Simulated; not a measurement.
Gas-phase reaction R1 → P1 + P2, each structure at its B3LYP-D3(BJ)/def2-TZVP stationary point, reached from a drawn start (curvature not checked).
R1, Cl4ORe (SMILES [O]=[Re]([Cl])([Cl])([Cl])[Cl]) (charge 0, multiplicity 2):
| atom | x (Å) | y (Å) | z (Å) |
|---|---|---|---|
| Re | 0.1455 | -0.0010 | -0.0001 |
| Cl | -0.4846 | 0.0092 | 2.2033 |
| Cl | -0.4881 | -0.0028 | -2.2025 |
| O | 1.8078 | -0.0116 | -0.0013 |
| Cl | -0.4764 | 2.2046 | -0.0056 |
| Cl | -0.5045 | -2.1984 | 0.0064 |
P1, Cl3ORe (SMILES [O]=[Re]([Cl])([Cl])[Cl]) (charge 0, multiplicity 3):
```xyz
5

Re     0.132     0.130     0.132
O      1.108     1.092     1.108
Cl     1.261    -1.256    -1.252
Cl    -1.239     1.280    -1.250
Cl    -1.262    -1.246     1.261
```
P2: Cl atom, charge 0, multiplicity 2.

P less R. No zero-point or thermal terms; open shells are unrestricted; no spin–orbit coupling. The spin states of the d-block species are the ones drawn and need not be the lowest.

Frozen-core correlation throughout. CBS: X⁻³ extrapolation of the correlation energy, Hartree–Fock from the larger set.

Run with an electronic-structure code (Gaussian orbitals). Each number belongs to the level named beside it. Elements past Kr take the def2 small-core potentials, without spin–orbit coupling.

PBE/def2-TZVPP gives 68.97 kcal/mol for the reaction energy.

How do the other levels lie against it? Give each less PBE: r2SCAN/def2-TZVPP, PBE0/def2-TZVPP, wB97M-V/def2-TZVPP, B2PLYP/def2-TZVPP, MP2/CBS(def2-TZVPP, def2-QZVPP), MP2/CBS(def2-TZVPP, def2-QZVPP) + ΔCCSD(T)/def2-SVP.

r2SCAN/def2-TZVPP -2.07; PBE0/def2-TZVPP -8.21; wB97M-V/def2-TZVPP -9.51; B2PLYP/def2-TZVPP -7.61; MP2/CBS(def2-TZVPP, def2-QZVPP) 3.90; MP2/CBS(def2-TZVPP, def2-QZVPP) + ΔCCSD(T)/def2-SVP -4.25 kcal/mol. 1 of 6 lie above PBE; the widest gap is to wB97M-V/def2-TZVPP.

Doubts at one or more of the structures used: a spin-contaminated determinant (MP2/CBS(def2-TZVPP, def2-QZVPP) + ΔCCSD(T)/def2-SVP).

The program is a code for electronic structure.
